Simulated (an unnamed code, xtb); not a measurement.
C6H5FSe: which of two isomers lies lower

Structure I is `Fc1cccc([SeH])c1`, a singlet and structure II is `Fc1ccc([SeH])cc1`, a singlet. Both are isolated molecules in the gas phase, relaxed with PBE-D3(BJ)/def2-SVP; the shapes shown needn't be the lowest conformers.

I (Å):

```yaml
atoms:
  - { symbol: C, position_ang: [-0.8779, -0.3636, 0.0560] }
  - { symbol: C, position_ang: [0.2520, -1.1498, -0.1980] }
  - { symbol: C, position_ang: [1.5144, -0.5466, -0.0893] }
  - { symbol: C, position_ang: [1.6433, 0.8041, 0.2633] }
  - { symbol: C, position_ang: [0.4894, 1.5758, 0.5144] }
  - { symbol: C, position_ang: [-0.7852, 0.9877, 0.4102] }
  - { symbol: F, position_ang: [-2.1003, -0.9190, -0.0417] }
  - { symbol: Se, position_ang: [0.7377, 3.4168, 0.9918] }
  - { symbol: H, position_ang: [0.1288, -2.2063, -0.4728] }
  - { symbol: H, position_ang: [2.4184, -1.1433, -0.2840] }
  - { symbol: H, position_ang: [2.6430, 1.2568, 0.3430] }
  - { symbol: H, position_ang: [-0.7115, 3.7037, 1.1296] }
  - { symbol: H, position_ang: [-1.7104, 1.5508, 0.5967] }
```

II (Å):

```xyz
13

C    -0.4183    0.7217   -1.2996
C     0.6069   -0.2257   -1.1912
C     1.2320   -0.4191    0.0479
C     0.8361    0.3310    1.1745
C    -0.1975    1.2798    1.0431
C    -0.8272    1.4765   -0.1942
F    -1.0220    0.9100   -2.4886
Se    1.7486    0.0040    2.8329
H     0.9052   -0.8033   -2.0777
H     2.0370   -1.1653    0.1315
H     0.9478    0.9858    3.6047
H    -0.5209    1.8757    1.9096
H    -1.6353    2.2127   -0.3116
```

Estimate E(II) − E(I) at the level CCSD(T)/def2-SVP + ΔMP2/def2-TZVPP.

Too close to call at this level: CCSD(T)/def2-SVP + ΔMP2/def2-TZVPP gives E(II) − E(I) = +0.56 kcal/mol.

The same difference at several levels:

| level | geometry | E(II) − E(I) (kcal/mol) | departure from the last row (kcal/mol) | job, with rough time for the two |
| --- | --- | --- | --- | --- |
| GFN2-xTB | GFN2-xTB | −0.21 | −0.77 | optimisation |
| HF/STO-3G | GFN2-xTB | −0.22 | −0.78 | single point, 1.7 s |
| r2SCAN-D4/def2-SVP | GFN2-xTB | −0.16 | −0.72 | single point, 7.5 s |
| PBE-D3(BJ)/def2-SVP | PBE-D3(BJ)/def2-SVP | +0.67 | +0.11 | optimisation, 3 min |
| HF/def2-SVP | PBE-D3(BJ)/def2-SVP | +0.69 | +0.13 | part of the CCSD(T) run |
| MP2/def2-SVP | PBE-D3(BJ)/def2-SVP | +0.52 | −0.04 | part of the CCSD(T) run |
| CCSD(T)/def2-SVP | PBE-D3(BJ)/def2-SVP | +0.55 | −0.01 | single point |
| CCSD(T)/def2-SVP + ΔMP2/def2-TZVPP | PBE-D3(BJ)/def2-SVP | +0.56 |  | single point, 3.5 min |

As drawn, both hold the same kinds of bond in the same numbers.

The largest departure from CCSD(T)/def2-SVP + ΔMP2/def2-TZVPP is that of HF/STO-3G, 0.78 kcal/mol. The last row adds to CCSD(T) the change of the MP2 difference between the two basis sets, here +0.01 kcal/mol.

With thermal terms from frequencies at re-optimised GFN2-xTB minima (ideal gas, soft modes damped towards free rotors, one conformer each, 298.15 K, 1 atm): the zero-point term adds −0.03 kcal/mol; ΔH is +0.55 and ΔG +0.53 kcal/mol.

The correlated steps freeze 16 core orbitals; the filled d shell of Se is correlated, in a basis made for valence electrons. Run with the unnamed code, xtb 6.7.1; the last row on 2 threads of Intel(R) Xeon(R) Processor @ 2.70GHz on a shared host.
